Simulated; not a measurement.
Lr+, configuration [Hg] 5f14 6p5.5 7s2 6f0.5 (fractional occupations, a model configuration).

Calculated with a radial shooting solver on a logarithmic mesh with Libxc functionals: Dirac Kohn-Sham, PBE, spin-unpolarised, spherical densities, finite nucleus; open shells fill j = l - 1/2 first; Fermi nuclear charge, rms radius 5.95 fm (estimated from 0.836 A^(1/3) + 0.57 fm).

Energy parts (hartree):
total: -37725.6897
kinetic: 49649.8451
electron-nucleus: -100565.1385
Hartree: 13783.5910
exchange-correlation: -593.9872

Orbitals (lengths in bohr, moments of r in powers of bohr; <r^-3> diverges for s and p1/2; r(90%) holds 90 % of the orbital's charge):
orbital  occ.  eigenvalue (hartree)   <r^-3>   <1/r>  r(90%)
1s1/2       2             -5632.348        -   152.6  0.0215
2s1/2       2             -1100.676        -   39.72  0.0753
2p1/2       2             -1067.694        -   39.87  0.0643
2p3/2       4             -816.6921    53710   26.01  0.0801
3s1/2       2             -287.7587        -   14.21   0.183
3p1/2       2             -272.1608        -   14.16   0.175
3p3/2       4             -212.6487    14020   10.47   0.204
3d3/2       4             -188.1563     2523   10.38   0.181
3d5/2       6             -177.0019     1801   9.735   0.189
4s1/2       2             -78.23293        -   6.091   0.381
4p1/2       2             -70.85813        -   5.992   0.380
4p3/2       4             -54.49043     3936   4.732   0.435
4d3/2       4             -42.89432    681.2   4.562   0.435
4d5/2       6             -40.04227    470.8   4.334   0.451
4f5/2       6             -24.76303    123.9   4.103   0.440
4f7/2       8             -23.95695    114.0   4.018   0.447
5s1/2       2             -18.63619        -   2.780   0.756
5p1/2       2             -15.52156        -   2.670   0.781
5p3/2       4             -11.17664     1036   2.182   0.899
5d3/2       4              -6.62722    155.5   1.964   0.996
5d5/2       6              -5.99151    105.0   1.870    1.04
5f5/2       6              -0.94427    15.90   1.373    1.53
5f7/2       8              -0.84605    14.12   1.329    1.59
6s1/2       2              -3.04436        -   1.158    1.67
6p1/2       2              -2.08898        -   1.035    1.87
6p3/2     3.5              -1.39888    151.1  0.8247    2.27
6d3/2       0              -0.43676    10.07  0.5404    3.62
6d5/2       0              -0.39755    6.294  0.5048    3.86
6f5/2     0.5              -0.07605  0.02226  0.1211    14.0
6f7/2       0              -0.07592  0.02321  0.1207    14.0
7s1/2       2              -0.51360        -  0.4154    4.36
7p1/2       0              -0.33763        -  0.3410    5.33
7p3/2       0              -0.26653    16.60  0.2859    6.33

The highest occupied level is 6f5/2 at -2.070 eV. The configuration is held as typed, so some empty levels lie below it. The density falls to 0.001 e/bohr^3 at r = 4.49 bohr. Summed over all electrons, <r^2> = 117.4 bohr^2, which gives a Langevin (diamagnetic) susceptibility term of -93 x 10^-6 cm^3/mol.

Timing: the run behind this needed 0.2 s of wall time on one thread (processor not recorded).
